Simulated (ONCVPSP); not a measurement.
# LDA (Perdew-Wang 92) ONCV dataset for zirconium, scalar-relativistic all-electron reference.

- Element: zirconium
- Generator: ONCVPSP 4.0.1
- Type: optimised norm-conserving Vanderbilt (ONCV)
- Functional: LDA (Perdew-Wang 92)
- Relativity: scalar-relativistic
- Frozen core: [Kr]
- Valence charge: 4
- Reference configuration: 4d3 5s1
- Partial waves: 5s: rc 2.20 bohr, ncon 4, nbas 8, qcut 3.6 1/bohr, local; p scattering state at 0.03 Ha: rc 2.20 bohr, ncon 5, nbas 8, qcut 4.5 1/bohr, 2 projectors, debl 2.7 Ha; 4d: rc 2.45 bohr, ncon 3, nbas 7, qcut 6.9 1/bohr, 2 projectors, debl 3.5 Ha; f scattering state at 0.45 Ha: rc 2.20 bohr, ncon 3, nbas 7, qcut 4.6 1/bohr, 2 projectors, debl 1.3 Ha
- Local potential: the s channel
- Core correction: polynomial model core, fcfact 0.65

All-electron outer shells of the reference configuration (LDA (PZ), scalar-relativistic, ld1.x):

| shell | level (eV) | outermost node (bohr) | outermost maximum (bohr) |
| --- | --- | --- | --- |
| 4p | -30.57 | 0.56 | 1.17 |
| 5s | -4.04 | 1.48 | 3.19 |
| 4d | -2.49 | 0.58 | 1.67 |

**Question.** Is a potential produced?

**Answer.** No. ONCVPSP 4.0.1 stopped with "optimize: ERROR ps0norm > uunorm, code will stop": the continuity conditions at rc already need more norm inside rc than the all-electron wave has, so norm conservation cannot be met. It happened in the s channel.

Cost: the ONCVPSP run behind this lasted 0.25 s of wall time on one thread (processor not recorded).
